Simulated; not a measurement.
Species: the nobelium ion No63+. Configuration: [Kr] 4d3 (the NIST ground configuration). Calculated with a radial shooting solver on a logarithmic mesh with Libxc functionals: Dirac Kohn-Sham, exchange-only PBE, spin-unpolarised, spherical densities, finite nucleus; open shells fill j = l - 1/2 first; Fermi nuclear charge, rms radius 5.9 fm (estimated from 0.836 A^(1/3) + 0.57 fm).

Normalised radial functions P(r) = r R(r) (large component), r in bohr:

r	3d5/2	4p1/2
0.0004929	0.0000	0.0602
0.0006267	0.0000	0.0735
0.0007903	0.0000	0.0889
0.001005	0.0001	0.1084
0.001277	0.0002	0.1325
0.001611	0.0004	0.1615
0.002048	0.0007	0.1991
0.002603	0.0014	0.2464
0.003283	0.0027	0.3039
0.004173	0.0053	0.3781
0.005305	0.0103	0.4698
0.00669	0.0194	0.5764
0.008505	0.0367	0.7034
0.01073	0.0669	0.8351
0.01363	0.1224	0.9634
0.01733	0.2185	1.0511
0.02186	0.3714	1.0500
0.02779	0.6191	0.8977
0.03533	0.9837	0.5339
0.04455	1.4542	-0.0298
0.05664	2.0262	-0.7395
0.072	2.5767	-1.3334
0.0908	2.9198	-1.4595
0.1154	2.8965	-0.8502
0.1467	2.4169	0.4253
0.1851	1.6545	1.7287
0.2352	0.8598	2.3754
0.2991	0.3194	1.9973
0.3771	0.0819	1.1141
0.4794	0.0118	0.3805
0.6095	0.0009	0.0734
0.7686	0.0000	0.0077

3d5/2: eigenvalue -8317.8 eV, 0 radial nodes, <r> = 0.121 bohr, 90 % of the charge inside 0.186 bohr. 4p1/2: eigenvalue -5086.9 eV, 2 radial nodes at r = 0.0441, 0.137 bohr, <r> = 0.244 bohr, 90 % of the charge inside 0.352 bohr.

Cost: the calculation behind this took 0.1 s of wall time on one thread (processor not recorded).
